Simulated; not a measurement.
Reactions of `[OH][GaH][SH]`.

Program: an electronic-structure code. Geometries: PBE0-D4/def2-TZVP. ΔE: electronic, gas phase. CCSD(T)/CBS adds triple-zeta CCSD(T) − MP2 to the extrapolated MP2 energy (def2 sets, frozen cores). This one scheme is used for every species. DFT in def2-TZVPP. def2 core potentials past Kr. For Ga, In outer-core shells are correlated without core-valence functions, which leaves a few kJ/mol of doubt a bond. Scalar relativity is left out up to krypton. One conformer a species, not always the lowest.

| reaction | B2PLYP (kcal/mol) | B97M-V (kcal/mol) | ωB97X-V (kcal/mol) | CCSD(T)/CBS(def2) (kcal/mol) |
| --- | --- | --- | --- | --- |
| `[OH][GaH][SH]` + CH₃OH → `C[O][GaH][SH]` + H₂O | 1.0 | 0.6 | 0.9 | -0.1 |
| `[OH][GaH][SH]` + `[NH2][InH2]` → `[OH][GaH][NH][InH2]` + H₂S | 9.2 | 10.8 | 9.9 | 8.0 |
| `[OH][GaH][SH]` + HCl → `[OH][GaH][Cl]` + H₂S | -8.3 | -8.1 | -8.4 | -7.4 |
| `[OH][GaH][SH]` + H–F → `[OH][GaH][F]` + H₂S | -0.6 | -0.4 | -0.5 | 2.4 |
| `[OH][GaH][SH]` + SiH₄ → `[SiH3][GaH][SH]` + H₂O | 11.6 | 9.7 | 10.8 | 9.0 |
| `[OH][GaH][SH]` + CH₃NH₂ → `C[NH][GaH][SH]` + H₂O | 5.5 | 6.2 | 5.2 | 3.0 |

Largest T1 diagnostic: 0.016, for `[NH2][InH2]`.

Wall-clock times of runs on species here (2 to 10 atoms): PBE0-D4/def2-TZVPP single point (15 runs), 0.15 to 4 s each; PBE0-D4/def2-TZVP vibrational analysis (15 runs), 0.8 s to 3 min each. They ran on 2 to 4 threads of various Arm Neoverse and Intel Xeon processors (where recorded). Some hosts were shared, and the program was a development build.
